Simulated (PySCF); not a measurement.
The metal is changed in MF3. Isolated molecules, 0 K electronic values unless said otherwise. Multiplicities are imposed; where one is given, others were not computed.

The numbers are results of TPSS-D3(BJ)/def2-TZVP // TPSS-D3(BJ)/def2-SVP (PySCF 2.14.0), not measurements. 

| species | mean distance from the central atom to its bonded neighbours (Å) | charge on the central atom (Mulliken) (e) |
|---|---|---|
| M = Ti, multiplicity 2 ([Ti(F)3]) | 1.763 | 1.34 |
| M = Fe, multiplicity 4 ([Fe(F)3] (excited quartet)) | 1.709 | … |
| M = Fe, multiplicity 6 ([Fe(F)3] (lower sextet)) | 1.764 | 1.33 |
| M = Pd, multiplicity 2 | … | 1.11 |
| M = Hf, multiplicity 2 | … | 1.23 |
| M = Pt, multiplicity 2 ([Pt(F)3]) | 1.886 | 0.96 |

What belongs in the gaps?


- M = Fe, multiplicity 4 ([Fe(F)3] (excited quartet)), charge on the central atom (Mulliken) (e): 1.18
- M = Pd, multiplicity 2, mean distance from the central atom to its bonded neighbours (Å): 1.870
- M = Hf, multiplicity 2, mean distance from the central atom to its bonded neighbours (Å): 1.918
